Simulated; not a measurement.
# Nudged elastic band run: BH₄NSSi

Input file:

```yaml
crystal:
  periodic: [false, false, false]
  atoms:
    - { symbol: B, position_ang: [-0.163686, 1.541233, -1.546955] }
    - { symbol: "N", position_ang: [0.130508, 0.770862, -0.588482] }
    - { symbol: Si, position_ang: [0.514618, -0.309767, 0.702673] }
    - { symbol: S, position_ang: [-0.4392, -2.235093, 0.490866] }
    - { symbol: H, position_ang: [-0.439933, 2.266775, -2.448123] }
    - { symbol: H, position_ang: [0.113135, 0.3407, 1.995027] }
    - { symbol: H, position_ang: [1.979939, -0.627856, 0.700082] }
    - { symbol: H, position_ang: [-1.69537, -1.746854, 0.694903] }
basis:
  gaussian: { orbitals: def2-SVP }
hamiltonian:
  xc: pbe
  dispersion: d4
neb:
  order_check: false
  images: 7
  f_tol: 0.05
  max_iterations: 60
  initial_path: linear
  final_atoms:
    - { symbol: B, position_ang: [-0.64176065, 0.52785174, -2.02452092] }
    - { symbol: "N", position_ang: [0.00724995, 0.91577803, -0.85713112] }
    - { symbol: Si, position_ang: [0.49317407, -0.0995645, 0.53274959] }
    - { symbol: S, position_ang: [-0.42516517, -2.03158424, 0.39271449] }
    - { symbol: H, position_ang: [0.1803534, 1.93279948, -0.79376649] }
    - { symbol: H, position_ang: [0.11592723, 0.66629007, 1.76772639] }
    - { symbol: H, position_ang: [1.96735937, -0.36685724, 0.5193842] }
    - { symbol: H, position_ang: [-1.69712719, -1.54471335, 0.46283485] }
```

Run as:

```bash
$ dft run input.yaml --threads 2 --pin off --max-ram 3072MiB --backend cpu --events-out ev --progress --plain --runs-dir out
```

Output, in part (warnings, iteration lines, the closing report on the highest movable image, with atoms numbered from 0):

```
NEB end point (image 0): max|allowed force component| = 3.820e-3 eV/Å (the criterion of neb.relax_end_points is 1.000e-2)
NEB end point (image 8): max|allowed force component| = 1.658e-2 eV/Å (the criterion of neb.relax_end_points is 1.000e-2)
NEB iter   1: max|band force component| = 9.804e0 eV/Å  barrier→ = 3.6449 eV  barrier← = 1.4456 eV  Δτ_max = 0.1186 Å  (244 SCF iters)
NEB iter   2: max|band force component| = 2.054e0 eV/Å  barrier→ = 3.1750 eV  barrier← = 0.9758 eV  Δτ_max = 0.0884 Å  (197 SCF iters)
NEB iter   3: max|band force component| = 1.256e0 eV/Å  barrier→ = 3.0612 eV  barrier← = 0.8619 eV  Δτ_max = 0.1696 Å  (200 SCF iters)
NEB iter   4: max|band force component| = 1.376e0 eV/Å  barrier→ = 2.9239 eV  barrier← = 0.7247 eV  Δτ_max = 0.0889 Å  (218 SCF iters)
NEB iter   5: max|band force component| = 1.108e0 eV/Å  barrier→ = 2.8956 eV  barrier← = 0.6964 eV  Δτ_max = 0.0885 Å  (194 SCF iters)
NEB iter   6: max|band force component| = 1.178e0 eV/Å  barrier→ = 2.8906 eV  barrier← = 0.6914 eV  Δτ_max = 0.0881 Å  (199 SCF iters)
NEB iter   7: max|band force component| = 8.216e-1 eV/Å  barrier→ = 2.7726 eV  barrier← = 0.5734 eV  Δτ_max = 0.0389 Å  (199 SCF iters)
NEB iter   8: max|band force component| = 1.094e0 eV/Å  barrier→ = 2.7339 eV  barrier← = 0.5347 eV  CI = image 6  Δτ_max = 0.0867 Å  (198 SCF iters)
NEB iter   9: max|band force component| = 1.267e0 eV/Å  barrier→ = 2.8048 eV  barrier← = 0.6056 eV  CI = image 6  Δτ_max = 0.1749 Å  (197 SCF iters)
NEB iter  10: max|band force component| = 1.552e0 eV/Å  barrier→ = 3.1038 eV  barrier← = 0.9046 eV  CI = image 6  Δτ_max = 0.1734 Å  (211 SCF iters)
NEB iter  11: max|band force component| = 2.588e0 eV/Å  barrier→ = 3.0673 eV  barrier← = 0.8681 eV  CI = image 6  Δτ_max = 0.0862 Å  (201 SCF iters)
NEB iter  12: max|band force component| = 9.084e-1 eV/Å  barrier→ = 3.0407 eV  barrier← = 0.8415 eV  CI = image 6  Δτ_max = 0.0629 Å  (193 SCF iters)
NEB iter  13: max|band force component| = 3.569e-1 eV/Å  barrier→ = 3.0170 eV  barrier← = 0.8177 eV  CI = image 6  Δτ_max = 0.0311 Å  (194 SCF iters)
NEB iter  14: max|band force component| = 1.744e-1 eV/Å  barrier→ = 3.0124 eV  barrier← = 0.8132 eV  CI = image 6  Δτ_max = 0.0155 Å  (196 SCF iters)
NEB iter  15: max|band force component| = 9.361e-2 eV/Å  barrier→ = 3.0117 eV  barrier← = 0.8125 eV  CI = image 6  Δτ_max = 0.0107 Å  (198 SCF iters)
NEB iter  16: max|band force component| = 4.554e-2 eV/Å  barrier→ = 3.0115 eV  barrier← = 0.8122 eV  CI = image 6  Δτ_max = 0.0000 Å  (383 SCF iters)
Total energy: -20923.77441192 eV, -768.9345269942 hartree
Atom 0 at    -0.443766     0.957972    -2.169749 Å, force    -0.001362     0.021559     0.024165 eV/Å
Atom 1 at    -0.044745     0.569457    -0.976336 Å, force     0.024109    -0.011930     0.006812 eV/Å
Atom 2 at     0.516970    -0.145154     0.546671 Å, force     0.003249     0.011761    -0.016431 eV/Å
Atom 3 at    -0.303511    -2.108968     0.811303 Å, force    -0.001978     0.002702     0.001383 eV/Å
Atom 4 at    -0.243870     1.904340    -1.234078 Å, force    -0.013267    -0.022606    -0.013657 eV/Å
Atom 5 at     0.109075     0.826544     1.612953 Å, force    -0.000438    -0.000272    -0.002402 eV/Å
Atom 6 at     2.000853    -0.338341     0.528338 Å, force     0.000445     0.001288     0.000861 eV/Å
Atom 7 at    -1.590994    -1.665851     0.880889 Å, force    -0.010758    -0.002502    -0.000730 eV/Å
Dipole moment:     0.035831     0.001903     0.593101 e Å
```

The forces met the threshold. Another band between the same ends (7 images) ends at a top of the same energy, where a vibrational analysis finds 1 clearly imaginary mode. The orbitals stay closed-shell, which can raise the energy where a bond breaks towards radicals; this wasn't checked here.

Final band (atoms are numbered from 1 in the order of the input):

```csv
image,path coordinate (Å),energy (kcal/mol),B1–H5 (Å),N2–H5 (Å)
0,0.00,0.0,1.19,2.45
1,0.40,0.8,1.19,2.45
2,0.80,3.1,1.19,2.45
3,1.20,8.4,1.17,2.41
4,1.60,25.2,1.17,2.17
5,2.00,51.2,1.21,1.80
6,2.41,69.4,1.35,1.37
7,3.00,52.1,1.88,1.04
8,3.59,50.7,2.04,1.03
```

Time of the run: 2.4 min on 2 threads of Intel(R) Xeon(R) Platinum 8488C (Sapphire Rapids), with other jobs on the host, peak memory 0.14 GiB.
